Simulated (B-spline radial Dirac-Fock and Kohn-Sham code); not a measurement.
Level of theory: Dirac-Fock (average of configuration) total-energy differences with a finite nucleus, the Breit interaction including its frequency dependence, and self-energy and vacuum-polarisation corrections; a radial atomic solver. Free atoms and ions in their tabulated ground configurations, energies from the vacuum level.

Question: Order these levels by binding energy, lowest first.
A. Db⁺ 6p3/2
B. Fr 5d3/2
C. Tm⁶⁺ 4f
D. Ru⁴⁺ 4p1/2
E. Np³⁺ 6p3/2
F. Bk⁶⁺ 6p1/2

Answer: A (46.69 eV), E (48.79 eV), B (67.72 eV), C (101.1 eV), D (109.0 eV), F (113.1 eV).

Question: Order these levels by binding energy, lowest first.
A. Cd⁺ 4p3/2
B. Ga 3p1/2
C. Ac⁵⁺ 5d3/2
D. Os³⁺ 5p1/2
E. Zr⁵⁺ 4s
F. Xe⁵⁺ 4d3/2

Answer: A (87.68 eV), D (99.52 eV), B (117.8 eV), E (124.1 eV), F (131.5 eV), C (142.1 eV).

Question: Order these levels by binding energy, lowest first.
A. Cl⁵⁺ 2s
B. Dy³⁺ 4d3/2
C. Tm 4p3/2
D. La⁺ 4s
E. Kr⁺ 3p1/2
F. Bh⁷⁺ 6p1/2

Answer: F (159.4 eV), B (205.6 eV), E (238.0 eV), D (298.8 eV), C (338.9 eV), A (370.9 eV).

Question: Order these levels by binding energy, lowest first.
A. Am³⁺ 5d3/2
B. Bi⁷⁺ 5p1/2
C. Cs⁷⁺ 4p1/2
D. Pa⁺ 5s
E. Pa⁴⁺ 5d3/2
F. Sr⁴⁺ 3d3/2

Answer: E (145.2 eV), A (156.8 eV), F (193.2 eV), B (223.2 eV), C (282.4 eV), D (325.9 eV).

Values without a named source are computed, but for edge energies of neutral atoms, which are taken from tables.
